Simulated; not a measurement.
Task: Charge is removed step by step from the 5s down level of the tellurium ion Te3+, starting from [Kr] 4d10 5s(up 1, down 1) 5p1. Code: a radial shooting solver on a logarithmic mesh with Libxc functionals. Model: scalar-relativistic Kohn-Sham, PBE, spin-polarised, spherical densities, finite nucleus; open shells are filled with parallel spins first (spin-orbit coupling, left out, can overturn this in heavy ions); Fermi nuclear charge, rms radius 4.7423 fm. At the starting occupation the eigenvalue is -42.156 eV. Estimate the energy to remove one whole electron from this level, the eigenvalue at the end, and how far E(n) bends from a straight line.

Result: Delta-SCF 47.432 eV; final eigenvalue -52.740 eV; the deviation from the straight line is -1.331 eV at 0.5 electron removed, the largest on the grid computed. Slater's transition state (half an electron removed) gives 47.422 eV. Integrating minus the eigenvalue over the occupation (Janak's theorem) gives 47.439 eV. In this scalar-relativistic scheme the density is built from large components alone, so the theorem holds only approximately. The mean slope of the eigenvalue, de/dn, is 10.6 eV per electron.

Timing: 5 timed runs behind this took 0.15 to 0.17 s of wall time each (median 0.16 s), on one thread (processor not recorded).
